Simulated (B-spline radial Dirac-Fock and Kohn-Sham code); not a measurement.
**Bk⁷⁺: input and output of one calculation**

ΔSCF core binding energies without Breit or QED terms, calculated with a radial finite-basis atomic code. Keys: rel is the Hamiltonian (dirac, or spin-free x2c and nr, where L3 and M5 stand for the whole 2p and 3d shells), method is hf or an exchange,correlation pair (spin-unpolarised, also for the hole states), nuc the nuclear model, radius_factor scales its radius, rmax is the box in bohr, h the logarithmic mesh step, order the B-spline order, points the quadrature points per cell, c_factor scales the speed of light, and damp, ndamp, maxit and tol steer the iteration. The run stops when the commutator error falls below 10·tol·max(1, Z/10), or the numerical noise floor, and the energy has settled to about 1e-8 Ha; the virial ratio is −V/T.

Input (task.json):

```json
{"items": [{"Z": 97, "q": 7, "cfg": [[1, 0, 2], [2, 0, 2], [2, 1, 6], [3, 0, 2], [3, 1, 6], [3, 2, 10], [4, 0, 2], [4, 1, 6], [4, 2, 10], [4, 3, 14], [5, 0, 2], [5, 1, 6], [5, 2, 10], [5, 3, 4], [6, 0, 2], [6, 1, 6]], "A": 247, "rrms": 5.8153, "do": "settings", "holes": ["K", "L3", "M5"],
  "settings": [{"rel": "dirac", "method": "hf", "nuc": "fermi", "radius_factor": 1.0, "rmax": 45.0, "h": 0.3, "order": 8, "points": 10, "c_factor": 1.0, "maxit": 60, "damp": 0.5, "ndamp": 3, "tol": 1e-08}]}]}
```

Command: `python xray2_run.py task.json out`

Ground-state iterations:

```
iter   energy (Ha)        error
   1   -32151.99259814  4.53e+00
   2   -32169.37619539  5.78e-01
   3   -32172.71577835  1.71e-01
   4   -32173.00479805  6.40e-02
   5   -32173.03790238  2.01e-02
   6   -32173.04161596  5.17e-03
   7   -32173.04196023  4.34e-04
   8   -32173.04196211  9.56e-05
   9   -32173.04196220  2.11e-06
  10   -32173.04196220  2.71e-07
```

The ground state converged in 10 iterations, with total energy -32173.04196 Ha, virial ratio 1.79352 and highest orbital energy -109.99 eV. ΔSCF binding energies: K (1s) 132554.8 eV, L3 (2p3/2) 19623.4 eV, M5 (3d5/2) 4257.3 eV.
